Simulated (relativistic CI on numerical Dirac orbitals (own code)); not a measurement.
Forbidden transitions in Rn⁶⁸⁺

Computed by Dirac-Coulomb-Breit CI, KLI orbitals optimised for each configuration, QED by a radiative potential, unscaled Slater integrals (own radial code, finite nucleus).

CI space (outside the closed core [Ne]): 3s2.3p6, 3s2.3p5.3d, 3s.3p6.3d, 3s2.3p5.4s, 3s2.3p5.4p, 3s2.3p5.4d, 3s2.3p5.4f, 3s.3p6.4s, 3p6.3d.4p, 3s.3p6.4p, 3s.3p6.4d, 3s.3p6.4f, 3s2.3p5.5s, 3s2.3p5.5p, 3s2.3p5.5d, 3s2.3p5.5f, 3s2.3p5.5g, 3s.3p6.5s, 3s.3p6.5p, 3s2.3p5.6s, 3s.3p6.5d, 3p6.3d2, 3p5.3d3, 3p5.3d2.4s, 3p5.3d2.4p, 3p5.3d2.4d, 3p5.3d2.4f, 3p6.3d.4s, 3p5.3d.4s2, 3p5.3d.4s.4p, 3p5.3d.4s.4d, 3p5.3d.4s.4f, 3p6.4s2, 3p5.4s2.4p, 3p5.4s2.4d, 3p5.4s2.4f. Double excitations out of closed p, d and f shells are left out; levels of such configurations are missing from the list, as are those of other unlisted configurations, and high levels can miss mixing partners. These lack a partner that the ground configuration has and come out too high: 3s2.3p5.5s, 3s2.3p5.5p, 3s2.3p5.5d, 3s2.3p5.5f, 3s2.3p5.5g.

| λ vac (Å) | Lower | Upper | Type | A (s⁻¹) | gf | Branching (%) |
| --- | --- | --- | --- | --- | --- | --- |
| 3.3701 | 3s2.3p5.3d 3F°_3 [4] | 3s2.3p5.4d 3F°_4 [135] | E2 | 2.56e+10 | 3.92e-04 | 5.8 |
| 3.3722 | 3s2.3p5.3d 3D°_2 [5] | 3s2.3p5.4d 1D°_2 [136] | E2 | 1.81e+10 | 1.54e-04 | 3.9 |
| 3.3752 | 3s2.3p5.3d 3D°_2 [5] | 3s2.3p5.4d 3F°_4 [135] | E2 | 1.02e+10 | 1.56e-04 | 2.3 |
| 3.4214 | 3s2.3p5.3d 3F°_3 [4] | 3s2.3p5.4d 3D°_2 [124] | E2 | 6.84e+10 | 6.01e-04 | 3.1 |
| 3.4259 | 3s2.3p5.3d 3F°_3 [4] | 3s2.3p5.4d 3F°_3 [123] | E2 | 5.89e+10 | 7.26e-04 | 2.8 |
| 3.4312 | 3s2.3p5.3d 3D°_2 [5] | 3s2.3p5.4d 3F°_3 [123] | E2 | 4.76e+10 | 5.88e-04 | 2.2 |
| 3.4385 | 3s2.3p5.3d 3D°_2 [5] | 3s2.3p5.4d 3P°_0 [121] | E2 | 1.26e+11 | 2.23e-04 | 6.0 |
| 3.5043 | 3s2.3p5.3d 3F°_4 [6] | 3s2.3p5.4d 3D°_3 [138] | E2 | 4.68e+10 | 6.03e-04 | 10.2 |
| 3.5121 | 3s2.3p5.3d 3F°_4 [6] | 3s2.3p5.4d 3F°_4 [135] | E2 | 9.41e+10 | 1.57e-03 | 21.3 |
| 3.5160 | 3s2.3p5.3d 1D°_2 [7] | 3s2.3p5.4d 1D°_2 [136] | E2 | 1.49e+10 | 1.38e-04 | 3.2 |
| 3.5295 | 3s2.3p5.3d 3D°_3 [8] | 3s2.3p5.4d 1D°_2 [136] | E2 | 6.31e+10 | 5.89e-04 | 13.4 |
| 3.5328 | 3s2.3p5.3d 3D°_3 [8] | 3s2.3p5.4d 3F°_4 [135] | E2 | 3.41e+10 | 5.75e-04 | 7.7 |
| 3.5662 | 3s2.3p5.3d 1P°_1 [9] | 3s2.3p5.4d 1D°_2 [136] | E2 | 4.30e+10 | 4.10e-04 | 9.2 |
| 3.5881 | 3s2.3p5.3d 1D°_2 [7] | 3s2.3p5.4d 3P°_0 [121] | E2 | 4.47e+10 | 8.63e-05 | 2.1 |
| 3.9825 | 3s2.3p5.3d 3P°_0 [2] | 3s2.3p5.4s 3P°_2 [91] | E2 | 7.94e+09 | 9.44e-05 | 4.4 |
| 4.0016 | 3s2.3p5.3d 3P°_1 [3] | 3s2.3p5.4s 3P°_2 [91] | E2 | 2.22e+10 | 2.67e-04 | 12.2 |
| 4.0056 | 3s2.3p5.3d 3F°_3 [4] | 3s2.3p5.4s 3P°_2 [91] | E2 | 2.15e+10 | 2.59e-04 | 11.8 |
| 4.0128 | 3s2.3p5.3d 3D°_2 [5] | 3s2.3p5.4s 3P°_2 [91] | E2 | 2.68e+10 | 3.23e-04 | 14.7 |
| 4.2078 | 3s2.3p5.3d 3F°_4 [6] | 3s2.3p5.4s 3P°_2 [91] | E2 | 6.39e+10 | 8.48e-04 | 35.1 |
| 4.2181 | 3s2.3p5.3d 1D°_2 [7] | 3s2.3p5.4s 3P°_2 [91] | E2 | 9.79e+09 | 1.31e-04 | 5.4 |
| 4.2375 | 3s2.3p5.3d 3D°_3 [8] | 3s2.3p5.4s 3P°_2 [91] | E2 | 2.76e+10 | 3.72e-04 | 15.2 |
| 8.2338 | 3s.3p6.3d 1D_2 [17] | 3p6.3d2 1S_0 [30] | E2 | 6.43e+09 | 6.53e-05 | n/a |
| 8.2910 | 3s.3p6.3d 3D_1 [14] | 3p6.3d2 3P_1 [23] | E2 | 2.78e+09 | 8.60e-05 | n/a |
| 8.3087 | 3s.3p6.3d 3D_3 [16] | 3p6.3d2 1D_2 [29] | E2 | 1.28e+09 | 6.63e-05 | n/a |
| 8.3286 | 3s.3p6.3d 3D_1 [14] | 3p6.3d2 3P_2 [21] | E2 | 1.95e+09 | 1.02e-04 | n/a |
| 8.3572 | 3s.3p6.3d 3D_2 [15] | 3p6.3d2 1G_4 [22] | E2 | 2.59e+09 | 2.44e-04 | n/a |
| 8.3751 | 3s.3p6.3d 3D_3 [16] | 3p6.3d2 3F_4 [28] | E2 | 3.65e+09 | 3.46e-04 | n/a |
| 8.4050 | 3s.3p6.3d 3D_1 [14] | 3p6.3d2 3F_3 [20] | E2 | 1.15e+09 | 8.56e-05 | n/a |
| 8.4063 | 3s.3p6.3d 1D_2 [17] | 3p6.3d2 1D_2 [29] | E2 | 4.64e+09 | 2.46e-04 | n/a |
| 8.4554 | 3s.3p6.3d 3D_2 [15] | 3p6.3d2 3F_3 [20] | E2 | 1.89e+09 | 1.41e-04 | n/a |
| 8.4743 | 3s.3p6.3d 1D_2 [17] | 3p6.3d2 3F_4 [28] | E2 | 2.08e+09 | 2.01e-04 | n/a |
| 9.2875 | 3s.3p6.3d 3D_3 [16] | 3p6.3d2 1G_4 [22] | E2 | 7.06e+08 | 8.21e-05 | n/a |
| 9.3132 | 3s.3p6.3d 3D_3 [16] | 3p6.3d2 3P_2 [21] | E2 | 1.26e+09 | 8.20e-05 | n/a |
| 9.4089 | 3s.3p6.3d 3D_3 [16] | 3p6.3d2 3F_3 [20] | E2 | 9.24e+08 | 8.58e-05 | n/a |
| 9.4097 | 3s.3p6.3d 1D_2 [17] | 3p6.3d2 1G_4 [22] | E2 | 1.06e+09 | 1.26e-04 | n/a |
| 9.4368 | 3s.3p6.3d 3D_2 [15] | 3p6.3d2 3F_2 [18] | E2 | 2.06e+09 | 1.38e-04 | n/a |
| 16.939 | 3s2.3p5.3d 3F°_4 [6] | 3s2.3p5.3d 3F°_3 [13] | M1 | 2.18e+09 | 6.56e-04 | 61.1 |
| 17.041 | 3p5.3d3 3I°_7 [57] | 3p5.3d3 3I°_6 [132] | M1 | 1.93e+09 | 1.09e-03 | n/a |
| 17.130 | 3p5.3d3 5G°_6 [56] | 3p5.3d3 3G°_5 [127] | M1 | 1.55e+09 | 7.50e-04 | n/a |
| 17.249 | 3s2.3p5.3d 1D°_2 [7] | 3s2.3p5.3d 3P°_2 [12] | M1 | 1.29e+09 | 2.89e-04 | 37.1 |
| 17.343 | 3s2.3p5.3d 3F°_3 [4] | 3s2.3p5.3d 3F°_2 [10] | M1 | 2.29e+09 | 5.16e-04 | 66.4 |
| 17.431 | 3s2.3p5.3d 3D°_3 [8] | 3s2.3p5.3d 3F°_3 [13] | M1 | 9.07e+08 | 2.89e-04 | 25.4 |
| 17.479 | 3s2.3p5.3d 3D°_2 [5] | 3s2.3p5.3d 3F°_2 [10] | M1 | 8.09e+08 | 1.85e-04 | 23.4 |
| 17.579 | 3s2.3p5.3d 3D°_3 [8] | 3s2.3p5.3d 3P°_2 [12] | M1 | 1.01e+09 | 2.33e-04 | 28.8 |
| 18.528 | 3s2.3p5.3d 1P°_1 [9] | 3s2.3p5.3d 3P°_2 [12] | M1 | 9.59e+08 | 2.47e-04 | 27.5 |

Terms are leading LS components. Brackets give the number of a level in order of energy, since labels repeat. The list gives strong lines, with weight on those to low levels, among the lowest 400 of 2067 levels, so that lines to higher ones, which can be the strongest, are missing. Levels whose partners in the same complex of configurations lie outside the list can be far off, and so can their lines. Rates are taken at the computed energies, electric ones in the length gauge.

At this charge energies of transitions that change n are usually good to better than 1 %, and those within a shell (Δn = 0) to a few per cent.

Task: From the table, what is the radiative lifetime of 3s2.3p5.4s 3P°_2?

Result: The listed rates from this level add up to about 1.80e+11 s⁻¹, 99 % of its decay; with all channels τ = 5.50e-12 s.

LS names give the leading component of a level, which can be under half, so a name can repeat, a term be missing and a line seem to break the LS rules.

Run time: the run behind this needed 6.2 s on one thread of Arm Neoverse N1. The host was shared, so the time is rough.
